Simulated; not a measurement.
C13H14OS⁻, that is methyldiphenylsulfonium hydroxide with one electron more, relaxed as a doublet with UKS PBE0-D4/def2-SVP, starting from the PBE0-D4/def2-SVP geometry of the neutral singlet. Force threshold 0.03 eV/Å.

The highest occupied level of the relaxed charge -1 doublet lies above zero (up to 1.17 eV). By energy differences its removal costs 0.30 eV (each at its own geometry, to the charge 0 singlet, at PBE0-D4/def2-SVP); self-interaction error and the lack of diffuse functions both raise the level. In the doublet geometry the species has come apart into loosely held pieces. The relaxation made no stability test and no search for a lower SCF solution.

Start:

```xyz
29

C    -1.657    1.320    1.535
S    -1.270   -0.361    0.989
C    -1.093    0.240   -0.827
C    -0.150    1.157   -1.297
C    -0.164    1.555   -2.631
C    -1.119    1.033   -3.508
C    -2.059    0.116   -3.044
C    -2.044   -0.276   -1.703
C     0.501   -0.680    1.099
C     1.095   -1.458    0.106
C     2.456   -1.744    0.181
C     3.225   -1.231    1.224
C     2.620   -0.454    2.213
C     1.253   -0.193    2.167
H    -0.718    1.879    1.650
H    -2.170    1.213    2.494
H    -2.275    1.788    0.761
H     0.615    1.555   -0.622
H     0.576    2.272   -2.995
H    -1.126    1.343   -4.556
H    -2.806   -0.297   -3.727
H    -2.781   -0.996   -1.330
H     0.500   -1.831   -0.730
H     2.918   -2.365   -0.590
H     4.295   -1.446    1.273
H     3.214   -0.062    3.042
H     0.743    0.334    2.974
O    -1.371   -0.731    2.887
H    -1.208   -1.679    2.963
```

```json
{"step": "1", "energy (eV)": "-26552.0245", "largest force component (eV/Å)": "1.606", "SCF passes": "85"}
{"step": "2", "energy (eV)": "-26552.1702", "largest force component (eV/Å)": "1.270", "SCF passes": "40"}
{"step": "3", "energy (eV)": "-26552.2300", "largest force component (eV/Å)": "1.000", "SCF passes": "35"}
{"step": "4", "energy (eV)": "-26552.2641", "largest force component (eV/Å)": "0.269", "SCF passes": "32"}
{"step": "5", "energy (eV)": "-26552.2652", "largest force component (eV/Å)": "0.551", "SCF passes": "30"}
{"step": "6", "energy (eV)": "-26552.2928", "largest force component (eV/Å)": "0.235", "SCF passes": "28"}
{"step": "7", "energy (eV)": "-26552.2997", "largest force component (eV/Å)": "0.164", "SCF passes": "29"}
{"step": "8", "energy (eV)": "-26552.3060", "largest force component (eV/Å)": "0.160", "SCF passes": "32"}
{"step": "9", "energy (eV)": "-26552.3102", "largest force component (eV/Å)": "0.150", "SCF passes": "31"}
{"step": "10", "energy (eV)": "-26552.3135", "largest force component (eV/Å)": "0.379", "SCF passes": "30"}
{"step": "11", "energy (eV)": "-26552.3192", "largest force component (eV/Å)": "0.194", "SCF passes": "29"}
{"step": "15", "energy (eV)": "-26552.3297", "largest force component (eV/Å)": "0.084", "SCF passes": "32"}
{"step": "19", "energy (eV)": "-26552.3729", "largest force component (eV/Å)": "0.352", "SCF passes": "37"}
{"step": "23", "energy (eV)": "-26552.5037", "largest force component (eV/Å)": "0.348", "SCF passes": "30"}
{"step": "27", "energy (eV)": "-26552.5789", "largest force component (eV/Å)": "0.503", "SCF passes": "25"}
{"step": "31", "energy (eV)": "-26552.7145", "largest force component (eV/Å)": "0.423", "SCF passes": "27"}
{"step": "35", "energy (eV)": "-26552.7682", "largest force component (eV/Å)": "0.091", "SCF passes": "26"}
{"step": "39", "energy (eV)": "-26552.8468", "largest force component (eV/Å)": "0.642", "SCF passes": "30"}
{"step": "43", "energy (eV)": "-26553.0800", "largest force component (eV/Å)": "0.431", "SCF passes": "30"}
{"step": "47", "energy (eV)": "-26553.0943", "largest force component (eV/Å)": "0.085", "SCF passes": "28"}
{"step": "51", "energy (eV)": "-26553.1018", "largest force component (eV/Å)": "0.080", "SCF passes": "28"}
{"step": "55", "energy (eV)": "-26553.1050", "largest force component (eV/Å)": "0.070", "SCF passes": "26"}
{"step": "59", "energy (eV)": "-26553.1058", "largest force component (eV/Å)": "0.035", "SCF passes": "28"}
{"step": "60", "energy (eV)": "-26553.1059", "largest force component (eV/Å)": "0.014", "SCF passes": "25"}
```

Force components are those of the run's own axes.

End:

```xyz
29

C    -1.315    1.293    1.678
S    -1.117   -0.039    0.565
C    -1.162    0.316   -1.122
C    -0.612    1.526   -1.674
C    -0.676    1.751   -3.035
C    -1.273    0.827   -3.919
C    -1.828   -0.366   -3.369
C    -1.776   -0.617   -2.018
C     0.627   -0.514    0.911
C     1.466   -0.803   -0.165
C     2.737   -1.324    0.069
C     3.161   -1.591    1.373
C     2.306   -1.315    2.442
C     1.042   -0.768    2.224
H    -0.670    2.139    1.386
H    -1.151    0.782    3.432
H    -2.379    1.573    1.599
H    -0.159    2.264   -1.006
H    -0.253    2.680   -3.436
H    -1.317    1.023   -4.993
H    -2.308   -1.097   -4.030
H    -2.204   -1.539   -1.609
H     1.107   -0.608   -1.180
H     3.404   -1.524   -0.776
H     4.154   -2.012    1.555
H     2.632   -1.512    3.468
H     0.390   -0.506    3.065
O    -1.133    0.365    4.361
H    -1.692   -0.404    4.205
```

Bonds lost: C1–H16, S2–O28 (atoms count from 1). Bonds formed: H16–O28 (atoms count from 1). The end holds 2 separate pieces.

The force fell under the threshold at step 57, but the optimiser went on. No frequencies were taken in this run, so the end may be a saddle point.

Run time 25 min (4 threads of Arm Neoverse V1 on a shared host), peak host memory 2.1 GiB.
